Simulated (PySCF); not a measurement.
VOF₂, SMILES [O]=[V+]([F])[F], charge +1, multiplicity 1. Heavy atoms are numbered as in [V+:1](=[O:2])([F:3])[F:4].

The structure is a stationary point at B3LYP-D3(BJ)/def2-SVP. The multiplicity is an assumed one; other spin states were not compared. The isomer is the one that the SMILES or the coordinates give; other isomers of the formula were not compared.

All values below come from PySCF with r2SCAN/def2-TZVPD.

ESP charges are fitted to the potential on shells at 1.4 to 2.0 van der Waals radii. Atomic charges (e), one atom of each kind:

| atom | meta-Löwdin | IAO | ESP fit |
|---|---|---|---|
| V1 | … | 1.67 | 1.80 |
| O2 | … | -0.15 | -0.28 |
| F3 | … | -0.26 | -0.26 |

What belongs in the gaps? (Estimate from the structure and the level; the computed values follow.)


- V1, meta-Löwdin: 1.61
- O2, meta-Löwdin: -0.12
- F3, meta-Löwdin: -0.25
